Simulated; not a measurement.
Species: neutral bromine. Configuration: [Ar] 3d10 4s1 4p6 (not the ground configuration). Method: scalar-relativistic Kohn-Sham, PBE, spin-polarised, spherical densities, finite nucleus; open shells are filled with parallel spins first; Fermi nuclear charge, rms radius 4.1629 fm; computed with a radial shooting solver on a logarithmic mesh with Libxc functionals.

Normalised radial functions P(r) = r R(r), r in bohr:

```
   r/bohr * 3p down (the largest magnitude, 1.45, reaches the edge; | marks zero)
 0.005537                             *
 0.006343                             *
 0.007267                             *
 0.008326                             |*
 0.009539                             |*
  0.01093                             |*
  0.01242                             |*
  0.01423                             | *
   0.0163                             | *
  0.01868                             | *
   0.0214                             |  *
  0.02452                             |   *
  0.02809                             |    *
  0.03218                             |    *
  0.03687                             |      *
  0.04224                             |       *
  0.04839                             |        *
    0.055                             |         *
  0.06301                             |           *
  0.07219                             |            *
  0.08271                             |             *
  0.09476                             |              *
   0.1086                             |             *
   0.1244                             |            *
   0.1425                             |          *
   0.1633                             |       *
    0.187                             |   *
   0.2126                            *|
   0.2436                      *      |
    0.279                *            |
   0.3197          *                  |
   0.3663      *                      |
   0.4196   *                         |
   0.4808  *                          |
   0.5508   *                         |
    0.631      *                      |
    0.723         *                   |
   0.8283              *              |
   0.9414                  *          |
    1.079                     *       |
    1.236                        *    |
    1.416                          *  |
    1.622                            *|
    1.858                            *|
    2.129                             *
    2.439                             *
    2.794                             *
    3.201                             *
    3.639                             *
    4.169                             *
    4.776                             *
    5.472                             *
    6.269                             *
    7.182                             *
```

3p down: eigenvalue -174.98 eV, 1 radial node at r = 0.207 bohr, <r> = 0.564 bohr, 90 % of the charge inside 0.861 bohr.

Cost: the run behind this needed 0.33 s of wall time on one thread of Intel Xeon Platinum 8259CL. The host was shared, so the time is rough.
